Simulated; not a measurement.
[Co(H2O)4(acac)]2+ (C₅H₁₅CoO₆²⁺). Charge 2, multiplicity 3. Geometry r2SCAN-D4/def2-SVP; atoms count from 1.

```xyz
27

Co   -0.222   -0.906   -0.723
O     1.691   -1.797   -0.617
H     1.871   -2.640   -0.170
H     2.546   -1.350   -0.718
O    -2.232   -0.415   -1.151
H    -2.539   -0.093   -2.014
H    -2.921   -0.180   -0.509
O     0.477    0.763   -1.008
C     0.668    1.694   -0.134
C     1.206    2.977   -0.679
C     0.380    1.545    1.234
C    -0.163    0.369    1.781
C    -0.418    0.238    3.247
O    -0.457   -0.674    1.078
H     1.711    3.560    0.102
H     1.884    2.790   -1.523
H     0.359    3.575   -1.060
H     0.586    2.382    1.903
H    -0.504    1.222    3.726
H     0.437   -0.294    3.704
H    -1.317   -0.364    3.434
O    -0.867   -2.780   -0.453
H    -1.609   -3.091   -1.001
H    -1.108   -2.986    0.468
O    -0.102   -1.172   -2.702
H     0.366   -1.960   -3.032
H     0.277   -0.413   -3.181
```

Single mean-field runs in def2-TZVP are fitted with def2-universal-jkfit. The charge 2 triplet is spin-contaminated (final ⟨S²⟩ up to 2.18, 2.00 for a pure state). At PBE0-D4/def2-TZVP a quintet of charge 2 lies 0.40 eV below the triplet, each at its own geometry.

Question: Estimate the Mulliken populations from the PBE0/def2-TZVP orbitals of the program.

Answer: 
```csv
atom,charge (e),spin (α − β),d electrons
Co1,0.65,2.17,7.26
O2,-0.59,0.04,–
H3,0.40,0.00,–
H4,0.39,0.00,–
O5,-0.59,0.04,–
H6,0.40,0.00,–
H7,0.39,0.00,–
O8,-0.31,-0.12,–
C9,0.38,-0.01,–
C10,-0.37,-0.03,–
C11,-0.38,0.03,–
C12,0.38,-0.01,–
C13,-0.37,-0.03,–
O14,-0.31,-0.11,–
H15,0.19,0.00,–
H16,0.18,0.00,–
H17,0.20,0.00,–
H18,0.20,0.00,–
H19,0.19,0.00,–
H20,0.20,0.00,–
H21,0.18,0.00,–
O22,-0.52,0.01,–
H23,0.40,0.00,–
H24,0.40,0.00,–
O25,-0.52,0.01,–
H26,0.40,0.00,–
H27,0.40,0.00,–
```
Mulliken values depend strongly on the basis.

Question: Where does the spin sit?

Answer: Summed by element: Co 2.17, O -0.14, H 0.01, C -0.04, of 2 unpaired in all. Largest on single atoms: Co1 2.17, O8 -0.12, O14 -0.11.

Question: And the Mayer bond orders between heavy atoms (over 0.3)?

Answer: Co1–O2 0.32 (2.11 Å); Co1–O5 0.32 (2.11 Å); Co1–O8 0.76 (1.83 Å); Co1–O14 0.76 (1.83 Å); Co1–O22 0.44 (2.00 Å); Co1–O25 0.44 (2.00 Å); O8–C9 1.25 (1.29 Å); C9–C10 0.99 (1.49 Å); C9–C11 1.38 (1.41 Å); C11–C12 1.39 (1.41 Å); C12–C13 0.99 (1.49 Å); C12–O14 1.25 (1.29 Å).
